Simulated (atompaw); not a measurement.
# Building the PAW (atompaw) potential for Zn (LDA (PW92), scalar-relativistic).

```
Element                 : Zn
Generator               : atompaw 4.2.0.5
Type                    : PAW
Functional              : LDA (PW92)
Relativity              : scalar-relativistic
Frozen core             : [Ne]
Valence charge          : 20
Reference configuration : 3s2 3p6 3d10 4s1.5 4p0 (charge +0.5)
Partial waves           : 3s (bound): rc 0.80 bohr; 4s (bound): rc 1.38 bohr; 3p (bound): rc 1.02 bohr; 4p (bound, empty): rc 1.44 bohr; 3d (bound): rc 1.44 bohr; 3d channel at -0.8 Ry: rc 1.44 bohr
Local potential         : troulliermartins scheme with l = 3 at -0.5 Ry, radius 1.38 bohr
Core correction         : smooth core density matched at 0.74 bohr
Augmentation charge     : sinc compensation charge, radius 1.44 bohr; PAW radius 1.44 bohr; waves and projectors: custom polynom2 7 10 vanderbiltortho
```

All-electron outer shells of the reference configuration (LDA (PW92), scalar-relativistic, ld1.x):

```json
{"shell": "2p", "level (eV)": "-1008.05", "outermost node (bohr)": "–", "outermost maximum (bohr)": "0.15"}
{"shell": "3s", "level (eV)": "-133.29", "outermost node (bohr)": "0.28", "outermost maximum (bohr)": "0.59"}
{"shell": "3p", "level (eV)": "-87.93", "outermost node (bohr)": "0.25", "outermost maximum (bohr)": "0.59"}
{"shell": "3d", "level (eV)": "-15.06", "outermost node (bohr)": "–", "outermost maximum (bohr)": "0.56"}
{"shell": "4s", "level (eV)": "-10.14", "outermost node (bohr)": "0.85", "outermost maximum (bohr)": "2.04"}
{"shell": "4p", "level (eV)": "-4.42", "outermost node (bohr)": "0.92", "outermost maximum (bohr)": "2.71"}
```

Is the overlap operator S = 1 + Σ q|β⟩⟨β| positive definite (Bessel basis up to 400 Ry)?

Yes: its lowest eigenvalue is 0.51 (s channel).

A Bessel basis up to 400 Ry misses an occupied level by 0.03 Ry, so cutoffs and ghosts were not judged.

The atompaw run behind this took 6.4 s of wall time on one thread (processor not recorded).
